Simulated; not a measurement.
Cm2+, configuration [Rn] 5f8.

Calculated with a radial shooting solver on a logarithmic mesh with Libxc functionals: scalar-relativistic Kohn-Sham, LDA (Slater exchange, VWN5 correlation), spin-polarised, spherical densities, finite nucleus; open shells are filled with parallel spins first (spin-orbit coupling, left out, can overturn this in heavy ions); Fermi nuclear charge, rms radius 5.8153 fm; hard spherical wall at 6 bohr.

Energy parts (eV):
total: -848551.82
kinetic: 1015013.45
electron-nucleus: -2163016.67
Hartree: 312916.32
exchange-correlation: -13464.92

Orbitals (lengths in bohr, moments of r in powers of bohr; r(max) is where P^2 peaks):
\begin{tabular}{lrrrrr}
orbital & occ. & eigenvalue (eV) & <r> & r(max) & <1/r> \\ \hline
1s down & 1 & -128617.8 & 0.01281 & 0.007518 & 132.5 \\
1s up & 1 & -128617.8 & 0.01281 & 0.007518 & 132.5 \\
2s up & 1 & -24461.89 & 0.05374 & 0.04522 & 31.27 \\
2s down & 1 & -24461.86 & 0.05374 & 0.04522 & 31.27 \\
2p up & 3 & -20030.21 & 0.05066 & 0.03910 & 25.51 \\
2p down & 3 & -20030.18 & 0.05066 & 0.03910 & 25.51 \\
3s up & 1 & -6270.126 & 0.1388 & 0.1283 & 11.48 \\
3s down & 1 & -6269.472 & 0.1388 & 0.1283 & 11.48 \\
3p up & 3 & -5051.980 & 0.1439 & 0.1321 & 9.876 \\
3p down & 3 & -5051.300 & 0.1439 & 0.1321 & 9.876 \\
3d up & 5 & -4058.912 & 0.1312 & 0.1082 & 9.117 \\
3d down & 5 & -4058.361 & 0.1312 & 0.1082 & 9.117 \\
4s up & 1 & -1645.365 & 0.2991 & 0.2850 & 5.028 \\
4s down & 1 & -1644.880 & 0.2991 & 0.2851 & 5.028 \\
4p up & 3 & -1247.877 & 0.3240 & 0.3067 & 4.374 \\
4p down & 3 & -1247.426 & 0.3240 & 0.3067 & 4.374 \\
4d up & 5 & -870.5950 & 0.3353 & 0.3093 & 3.950 \\
4d down & 5 & -870.1000 & 0.3352 & 0.3093 & 3.951 \\
4f up & 7 & -479.2654 & 0.3276 & 0.2660 & 3.612 \\
4f down & 7 & -478.5739 & 0.3275 & 0.2661 & 3.613 \\
5s up & 1 & -382.9504 & 0.6138 & 0.5853 & 2.303 \\
5s down & 1 & -380.7998 & 0.6126 & 0.5846 & 2.309 \\
5p up & 3 & -257.1929 & 0.6934 & 0.6527 & 1.973 \\
5p down & 3 & -254.5027 & 0.6918 & 0.6516 & 1.979 \\
5d up & 5 & -131.2492 & 0.8075 & 0.7328 & 1.646 \\
5d down & 5 & -128.0931 & 0.8057 & 0.7309 & 1.652 \\
6s up & 1 & -67.8301 & 1.352 & 1.236 & 0.9784 \\
6s down & 1 & -64.8442 & 1.363 & 1.240 & 0.9692 \\
6p up & 3 & -38.2751 & 1.690 & 1.493 & 0.7641 \\
6p down & 3 & -36.0451 & 1.719 & 1.507 & 0.7492 \\
5f up & 7 & -18.2044 & 1.253 & 0.9278 & 1.070 \\
5f down & 1 & -15.1651 & 1.298 & 0.9275 & 1.047 \\
7s up & 0 & -14.7967 & 3.092 & 2.946 & 0.4029 \\
7s down & 0 & -14.1389 & 3.131 & 2.996 & 0.3972 \\
6d up & 0 & -13.5637 & 2.534 & 2.167 & 0.4899 \\
6d down & 0 & -12.5204 & 2.608 & 2.239 & 0.4726 \\
7p up & 0 & -7.8826 & 3.493 & 3.578 & 0.3605 \\
7p down & 0 & -7.3369 & 3.518 & 3.630 & 0.3591 \\
\end{tabular}

The highest occupied level is 5f down at -15.165 eV. The density falls to 0.001 e/bohr^3 at r = 3.64 bohr. Spin moment in Bohr magnetons: 6.

Time and hardware: the run behind this needed 0.35 s on one thread (processor not recorded).
